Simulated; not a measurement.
Excited configurations of Pa II: one electron is placed in a higher orbital outside [Rn] 5f2 6d1. The ground configuration is [Rn] 5f2 7s2. Method: Dirac Kohn-Sham, PBE, spin-unpolarised, spherical densities, point nucleus; open shells fill j = l - 1/2 first; computed with a radial shooting solver on a logarithmic mesh with Libxc functionals. Excitation = E - E(ground); binding = E(ion) - E, where the ion is the core of charge +2; n* = 2/sqrt(2 binding) in atomic units, and the quantum defect is n - n*.

outer orbital  excitation (eV)  binding (eV)     n*  quantum defect  eigenvalue (eV)  <r> (bohr)
6f5/2                    9.110         3.543  3.920           2.080           -2.492       8.646
7s1/2                    0.901        11.751  2.152           4.848           -9.053       3.847
7p1/2                    4.060         8.593  2.517           4.483           -6.411       4.665
7d3/2                    8.007         4.646  3.423           3.577           -3.485       7.761
7f5/2                   10.251         2.401  4.761           2.239           -1.806       14.76

The Delta-SCF ionisation energy is 12.652 eV (NIST Atomic Spectra Database: 11.9 eV, semi-empirical). Self-interaction in the functional shifts the binding energies and quantum defects, so they are the method's values and not measured ones. Spin polarisation and multiplet splitting are left out, so open shells lie too high by an amount that depends on their filling.

Beside tabulated values, note that spin-unpolarised runs miss the spin-polarisation part of the exchange energy of open shells.

Timing: 7 timed runs behind this needed 0.29 to 0.35 s of wall time each (median 0.33 s), on one thread (processor not recorded).
